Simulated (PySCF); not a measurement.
A side-by-side comparison of computed properties.

First species: methyl methacrylate, C5H8O2.
SMILES: `C=C(C)C(=O)OC`

Second species: Allyl acetate, C5H8O2.
Structure used (PBE0-D3(BJ)/def2-SVP), in Å, numbered top down from 1:
```
atom  x, y, z in Å
C1     2.7359    0.6730   -0.2933
C2     1.8958   -0.1881   -0.8660
C3     0.9630   -1.0752   -0.1057
O4    -0.4005   -0.7602   -0.3993
C5    -0.9622    0.2073    0.3441
C6    -2.3622    0.5070   -0.1070
O7    -0.4049    0.7542    1.2583
H8     2.7793    0.7891    0.7940
H9     3.4052    1.2992   -0.8892
H10    1.8502   -0.2689   -1.9588
H11    1.1356   -0.9903    0.9769
H12    1.0810   -2.1245   -0.4140
H13   -3.0427    0.4041    0.7499
H14   -2.6797   -0.1522   -0.9229
H15   -2.4097    1.5556   -0.4345
```

Levels: PBE0/def2-SVPD for dipole moment, HOMO energy, LUMO energy, HOMO–LUMO gap, static isotropic polarisability and electronic spatial extent ⟨r²⟩ about the centre of nuclear charge; TDDFT PBE0/def2-SVPD for lowest singlet excitation; TDA PBE0/def2-SVPD for lowest triplet excitation (Tamm–Dancoff); ΔSCF PBE0/def2-SVPD for vertical ionisation energy; PBE0-D3(BJ)/def2-SVP for rotational constant A and rotational constant C. Geometries: PBE0-D3(BJ)/def2-SVP. Each structure is a single optimised conformer of the isolated species, non-relativistic unless stated. Electronic properties by PySCF.

The conformers computed, where there is a choice (atom-mapped SMILES and torsion angles):
- `[CH2:1]=[C:2]([CH3:3])[C:4](=[O:5])[O:6][CH3:7]`: C1–C2–C4–O5 -1°, C2–C4–O6–C7 180°
- `[CH2:1]=[CH:2][CH2:3][O:4][C:5]([CH3:6])=[O:7]`: C1–C2–C3–O4 117°, C2–C3–O4–C5 -87°, C3–O4–C5–C6 177°

(1) Which has the higher LUMO energy?

(2) Which has the higher HOMO–LUMO gap?

(3) Which has the higher rotational constant A?

(4) Which of the two has the higher static isotropic polarisability, and by how much?

(5) Which has the higher vertical ionisation energy?

(6) Which has the higher ⟨r²⟩?

(7) Which has the higher dipole moment?

(8) Which of the two has the higher T1 energy, and by how much?

## Answers

(1) The second: -0.19 eV against -1.25 eV, a difference of 1.06 eV.

(2) The second: 7.60 eV against 6.52 eV, a difference of 1.08 eV.

(3) The second: 5.503 GHz against 4.730 GHz, a difference of 0.773 GHz.

(4) The first: 69.8 au against 68.4 au, a difference of 1.4 au.

(5) The first: 9.80 eV against 9.71 eV, a difference of 0.09 eV.

(6) The second: 872 bohr² against 832 bohr², a difference of 40 bohr².

(7) The first: 2.02 D against 1.71 D, a difference of 0.31 D.

(8) The second: 4.30 eV against 3.64 eV, a difference of 0.66 eV.

On the first: In wavenumbers S1 is 40700 cm⁻¹ (1 eV = 8065.54 cm⁻¹). The dipole equals about 6.7 × 10⁻³⁰ C·m (1 D = 3.33564 × 10⁻³⁰ C·m).

On the second: The vertical singlet–triplet gap S1 − T1 is 1.62 eV (TDDFT singlet less Tamm–Dancoff triplet; S1: HOMO→LUMO+1, weight 0.50, beside HOMO−1→LUMO+1, weight 0.44; T1: HOMO→LUMO, weight 0.68). The polarisability is 10.13 Å³ as a volume (1 au = 0.148185 Å³), or 1.27 au for each of the 54 electrons.

Wall times with 15 atoms in the input: PBE0-D3(BJ)/def2-SVP geometry optimisation (2 runs), 47 to 68 s each; TDDFT PBE0/def2-SVPD (2 runs), 3.7 min each. They ran on one thread (processor not recorded). Each time covers all that its run computed.
